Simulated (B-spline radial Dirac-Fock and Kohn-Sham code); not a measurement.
These are calculated numbers from a radial B-spline solver; the model is relaxed Dirac-Fock hole states (ΔSCF) with Breit and QED corrections and a finite nucleus. Free atoms and ions in their tabulated ground configurations, energies from the vacuum level.

Q: Order these levels by binding energy, lowest first.
A. Lr²⁺ 6p3/2
B. B⁺ 2s
C. Np⁺ 6p1/2
D. Cm 6p3/2
E. Ho²⁺ 4f
F. W²⁺ 5d

A: E (20.89 eV), B (23.45 eV), F (23.97 eV), D (27.24 eV), C (41.99 eV), A (47.49 eV).

Q: Order these levels by binding energy, lowest first.
A. Mo³⁺ 2p3/2
B. Ac⁵⁺ 3s
C. La³⁺ 2s
D. Rf 3p3/2
E. Bk⁵⁺ 3d5/2
F. Pd 2p3/2

A: A (2566.2 eV), F (3179.5 eV), E (4205.2 eV), B (5068.8 eV), D (6035.8 eV), C (6310.4 eV).

Q: Order these levels by binding energy, lowest first.
A. Sn²⁺ 3d5/2
B. In⁺ 3p3/2
C. Ac⁶⁺ 4d3/2
D. Ta⁴⁺ 4s
E. Xe⁴⁺ 3d5/2
F. V⁷⁺ 2s

A: A (512.3 eV), D (624.1 eV), B (683.7 eV), E (726.7 eV), C (755.2 eV), F (792.1 eV).
